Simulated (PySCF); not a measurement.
The PySCF input:
```python
from pyscf import gto, scf, cc

mol = gto.M(
    atom='''
N    -0.000000   -0.000000   -0.435395
N     0.000000    0.000000    0.644830
H    -0.000000   -0.000000   -1.466046
''',
    basis='6-31g',
    charge=1,
    spin=0,
    verbose=4,
)

mf = scf.RHF(mol)
mf.kernel()

mycc = cc.CCSD(mf)
mycc.kernel()
print('E(CCSD) = %.10f' % mycc.e_tot)
mf.analyze()
```

Question: What does this run give for the number of basis functions, SCF-reference HOMO-LUMO gap, coupled-cluster correlation energy (without the perturbative part), total energy, T1 diagnostic?

Answer: 
```yaml
number_of_basis_functions: 20
SCF-reference HOMO-LUMO gap: 21.76 eV
coupled-cluster correlation energy (without the perturbative part): -0.2340 Eh
total_energy: -109.2975 Eh
T1 diagnostic: 0.013
```
